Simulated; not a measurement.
C2H3NSe can be A, `[SeH]C1=NC1`, or B, `N#CC[SeH]`.

Program: an electronic-structure code. Geometries: PBE0-D4/def2-TZVP. ΔE: electronic, gas phase. CBS: MP2 limit from def2 TZ/QZ plus the TZ coupled-cluster correction, frozen cores. DFT in def2-TZVPP. For Se outer-core shells are correlated without core-valence functions, which leaves a few kJ/mol of doubt a bond. Scalar relativity is left out up to krypton. Each species was taken in one conformer, which may not be the lowest.

Which is lower in electronic energy at CCSD(T)/CBS, and by how much? (Best estimate.)

The calculation gave: B, by 154.7 kJ/mol.

Give E(B) − E(A) in kJ/mol with CCSD(T)/def2-TZVPP, r2SCAN-D4, LDA (SPW92), CCSD/def2-TZVPP, CCSD(T)/def2-SVP, B2PLYP, HF/def2-TZVPP. (An estimate is asked.)

The program gave: CCSD(T)/def2-TZVPP -157.5, r2SCAN-D4 -133.8, LDA (SPW92) -111.6, CCSD/def2-TZVPP -163.0, CCSD(T)/def2-SVP -155.5, B2PLYP -157.0, HF/def2-TZVPP -184.9. None reverses the order clearly.

Does the order hold for the free energy at 298.15 K (harmonic terms from PBE0-D4)? (Estimate.)

Computed: Yes: G(B) − G(A) = -157.5 kJ/mol, for one conformer each.

Largest T1 diagnostic: 0.011.

From r2SCAN to r2SCAN0 (25 % exact exchange), in def2-TZVPP and without D4, E(B) − E(A) moves by −4.1 kJ/mol. Leaving LDA and LC-ωPBE aside and taking each functional with its dispersion term where it has one, the values, not all of them listed here, spread over 34.9 kJ/mol, from BHLYP-D4 to PBE-D4. LDA lies +13.9 kJ/mol from PBE without D4.

Wall times of runs on species here (7 atoms): PBE-D4/def2-TZVPP single point (2 runs), 2.4 to 2.6 s each; PBE0-D4/def2-TZVPP single point (2 runs), 2.9 to 3.3 s each; r2SCAN-D4/def2-TZVPP single point (2 runs), 4.6 to 5.5 s each; PBE0-D4/def2-TZVP vibrational analysis (2 runs), 93 s to 1.9 min each. They ran on 2 threads of Arm Neoverse V1 or Arm Neoverse V2. The hosts were shared, so the times are rough. The program was a development build.
